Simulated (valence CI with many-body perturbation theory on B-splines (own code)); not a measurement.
Results of a calculation; reference values are marked as such.
**Energy levels of Ts11+**

Method: configuration interaction combined with many-body perturbation theory (CI+MBPT): six valence electrons over a frozen Dirac-Fock core [Rn] 5f14, radial functions for each j: 7 s, 7 p, 8 d, 6 f, 4 g, 1 h, with the one-electron correlation potential Σ1 (screened to all orders), the two-electron term Σ2, the three-electron term Σ3, Breit, model QED; selected single and double excitations, second order for the rest, scaled by the run's own slope (own B-spline code, finite nucleus).

No measured spectrum was set against this ion. As an estimate, terms of the open shell hold to 2 to 4 % of their energy, and close levels can change places. Core correlation moves these levels by up to 4400 cm⁻¹, and in measured spectra 5 to 20 % of such shifts remained as error; rates that hang on mixing are uncertain with them. Not all symmetries were solved, so the list stops early. Among the levels kept, up to 780 cm⁻¹ of a level comes from second order outside the variational space, and about a tenth of that is noise between levels of different J, which matters for small intervals. Only levels of the ground parity were solved; by the run's estimate the other parity begins above the list, which can be wrong where configurations are misplaced. The start configuration was taken from a lighter ion of the sequence.

Levels 1 to 5 of 5, with energies above the lowest level, (6d3/2^4 6d5/2^2) J=4. "Leading %" is the weight of the configuration and term that name the level; weights of strongly mixed levels are sums over their largest components and can fall short. In the jj column 3d3/2^4 stands for four electrons in 3d with j = 3/2.

| No. | Configuration | Term | J | E (cm⁻¹) | Leading % | g | Second component | Leading jj |
| --- | --- | --- | --- | --- | --- | --- | --- | --- |
| 1 | 6d⁶ | ³F | 4 | 0.0 | 39 | 1.266 | 34 % 6d⁶ ⁵D | 6d3/2^4 6d5/2^2 (95 %) |
| 2 | 6d⁶ | ³P | 2 | 7670 | 38 | 1.283 | 21 % 6d⁶ ³D | 6d3/2^4 6d5/2^2 (95 %) |
| 3 | 6d⁶ | ³P | 0 | 25572 | 51 |  | 28 % 6d⁶ ¹S | 6d3/2^4 6d5/2^2 (87 %) |
| 4 | 6d⁶ | ⁵D | 3 | 51436 | 65 | 1.375 | 20 % 6d⁶ ³F | 6d3/2^3 6d5/2^3 (94 %) |
| 5 | 6d⁶ | ⁵D | 4 | 54573 | 43 | 1.179 | 22 % 6d⁶ ³H | 6d3/2^3 6d5/2^3 (94 %) |

The ionisation energy to 6d⁵ ⁴P5/2 of the next ion comes out as 183.6 eV. All 5 levels together are meant to be complete up to 56178 cm⁻¹.

Time and hardware: the run behind this took 43 min on one thread of Intel Xeon at 2.3 GHz. The host was shared, so the time is rough.
